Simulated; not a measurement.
Ideal-gas functions of C2H5BN, SMILES `B[N]C=C` radical at 600 K and 1 bar, from a frequency run at PBE0-D4/def2-TZVP.

Molar mass 53.88 g/mol, point group Cs (symmetry number 1), electronic degeneracy 2, moments of inertia 12.928, 107.833, 116.338 u Å². Harmonic wavenumbers (cm⁻¹, unscaled): 137, 218, 427, 513, 544, 805, 854, 905, 932, 977, 1082, 1195, 1207, 1421, 1485, 1716, 2533, 2601, 3090, 3174, 3285.

Use S(trans) = R[1.5 ln M + 2.5 ln T − 1.1517]; rotational temperatures θ = 24.2544 K / I; S(rot) = R[ln(√π/σ · √(T³/θAθBθC)) + 1.5]; for each mode x = 1.438777 ν̃/T, S = R[x/(eˣ − 1) − ln(1 − e⁻ˣ)] and H = RT x/(eˣ − 1); 1 cm⁻¹ = 0.0119627 kJ/mol; R = 8.31446 J/(mol·K).

By hand: the entropy, in J/(mol·K).

Translation 173.1. Rotation: θ = 1.8761, 0.2249, 0.2085 K, giving 107.1. Vibration, mode by mode: 17.61, 13.80, 8.47, 7.10, 6.67, 4.03, 3.67, 3.33, 3.17, 2.91, 2.39, 1.93, 1.88, 1.25, 1.11, 0.70, 0.14, 0.12, 0.04, 0.04, 0.03, in all 80.4. Electronic 5.8. Sum 366.4 J/(mol·K).

By hand: H − E and G − E in kJ/mol, counted from the electronic energy.

Zero-point energy ½ × 29101 × 0.0119627 = 174.1; thermal vibration 27.3; translation, rotation and pV give 4 RT = 20.0. H − E = 221.4 kJ/mol, and G − E = 221.4 − 600 × 366.4/1000 = 1.6 kJ/mol.

Vibration gives 22 % of the entropy, 17.6 J/(mol·K) of it from the mode under 150 cm⁻¹: soft modes count most, and the harmonic formula is weakest for them. The sum counts one conformer and one mirror image; others add a mixing term.

Wall-clock times of runs on this molecule (9 atoms): PBE0-D4/def2-TZVP relaxation, 23 s; PBE0-D4/def2-TZVP vibrational analysis, 1.8 min. They ran on 2 threads (processor not recorded). The program was a development build.
